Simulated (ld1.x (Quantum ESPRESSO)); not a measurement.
**PBE ultrasoft dataset for Tb, scalar-relativistic all-electron reference.**

| Item | Value |
| --- | --- |
| Element | terbium |
| Generator | ld1.x (Quantum ESPRESSO) 7.5 |
| Type | ultrasoft |
| Functional | PBE |
| Relativity | scalar-relativistic |
| Frozen core | [Kr] 4d10 4f8 |
| Valence charge | 11 |
| Reference configuration | 5s2 5p6 5d1 6s2 6p0 |
| Partial waves | 5s (bound): rcut 3.34, rcutus 3.54 bohr; 6s (bound): rcut 3.34, rcutus 3.54 bohr; 5p (bound): rcut 3.68, rcutus 4.08 bohr; 6p (bound, empty): rcut 3.68, rcutus 4.08 bohr; 5d (bound): rcut 4.22, rcutus 5.24 bohr; 5d channel at 1.8 Ry: rcut 4.22, rcutus 5.24 bohr |
| Local potential | all-electron potential smoothed inside 4.16 bohr (lloc = -1) |
| Core correction | none |
| Augmentation charge | PSQ, radius 3.34 bohr |

All-electron outer shells of the reference configuration (PBE, scalar-relativistic, ld1.x):

```tsv
shell	level (eV)	outermost node (bohr)	outermost maximum (bohr)
4d	-153.88	0.26	0.55
5s	-51.27	0.64	1.18
5p	-27.89	0.69	1.33
4f	-8.97	–	0.55
6s	-4.19	1.57	3.32
5d	-2.42	0.77	1.94
6p	-1.33	1.89	4.54
```

Results:

```
Cutoffs needed                            : 8 Ry and 12 Ry (the cutoffs (Ry, on a coarse ladder) from which the occupation-weighted sum of valence levels, in a spherical-Bessel basis at the reference potential, stays within 10 and 1 mRy of its value at 400 Ry)
Ghost test                                : no extra level below or beside the all-electron valence levels (s, p, d, f tested) (spherical-Bessel basis up to 400 Ry, 20 bohr box)
Configuration tests                       : test run stopped at test 1 of 7 (negative rho)
Lowest eigenvalue of the overlap operator : 0.14 (s channel)
Density cutoff estimated by the generator : 41 Ry
```

Generation and tests took about 1.4 s on one core of a shared server CPU.
